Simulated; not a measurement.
Reactions of CH3ClFInS (`F[CH2][In]([SH])[Cl]`).

Program: an electronic-structure code. Geometries: PBE0-D4/def2-TZVP. ΔE: electronic, gas phase. CCSD(T)/CBS is the MP2 limit (def2-TZVPP, def2-QZVPP) plus CCSD(T) − MP2 in def2-TZVPP, frozen cores. This one scheme is used for every species, atoms too. For atomizations the MP2-based limit and the directly extrapolated one differ by several kJ/mol either way, and by 10 to 25 for some Ge, Se and Sn compounds, so smaller differences from it don't rank the levels. Functionals use def2-TZVPP. No spin–orbit coupling; open shells (•) take unrestricted orbitals. Spin–orbit coupling would lower the free atoms: a little for C, Cl, F, S; strongly for In. def2 core potentials past Kr. For In outer-core shells are correlated without core-valence functions, so the limit isn't a true one: a few kJ/mol of doubt a bond, and 10 to 20 or more in all where bonds break to atoms. Each species was taken in one conformer, which may not be the lowest.

| reaction | ωB97M-V (kJ/mol) | B2PLYP (kJ/mol) | CCSD/CBS(def2) (kJ/mol) |
| --- | --- | --- | --- |
| `F[CH2][In]([SH])[Cl]` + `CNC` → `C[N](C)[In]([SH])[Cl]` + `CF` | -34 | -37 | -45 |
| `F[CH2][In]([SH])[Cl]` + HCl → `[SH][In]([Cl])[Cl]` + `CF` | -140 | -143 | -145 |
| `F[CH2][In]([SH])[Cl]` + H₂ → `[CH3][In]([SH])[Cl]` + H–F | -136 | -138 | -150 |
| `F[CH2][In]([SH])[Cl]` + `O[SiH3]` → `[SiH3][O][In]([SH])[Cl]` + `CF` | -67 | -72 | -78 |
| `F[CH2][In]([SH])[Cl]` + H₂S → `[SH][In]([SH])[Cl]` + `CF` | -117 | -120 | -122 |
| `F[CH2][In]([SH])[Cl]` + H₂O → `[OH][In]([SH])[Cl]` + `CF` | -54 | -60 | -58 |
| `F[CH2][In]([SH])[Cl]` + CH₃OH → `C[O][In]([SH])[Cl]` + `CF` | -48 | -54 | -55 |
| `F[CH2][In]([SH])[Cl]` → `[CH2]F`• + `[SH][In][Cl]`• | 240 | 219 | 238 |
| `F[CH2][In]([SH])[Cl]` → C• + Cl• + F• + 3 H• + In• + S• | 2491 | 2426 | 2436 |

**Question.** Give the CCSD(T)/CBS values in the same order. (An estimate is asked.)

**Answer.** The calculation gave: -47, -142, -148, -77, -122, -57, -56, 246, 2487 kJ/mol.

Largest T1 diagnostic: 0.018, for `[SH][In][Cl]`•.

Wall-clock times of runs on species here (2 to 13 atoms): PBE0-D4/def2-TZVPP single point (19 runs), 0.05 to 7 s each on 2 to 4 threads, plus one NVIDIA H100 GPU for one of the runs; PBE0-D4/def2-TZVP vibrational analysis (16 runs), 0.15 s to 4 min each on 2 to 4 threads. They ran on various AMD EPYC, Arm Neoverse and Intel Xeon processors (where recorded). Some hosts and some GPUs were shared with other jobs. The program was a development build.
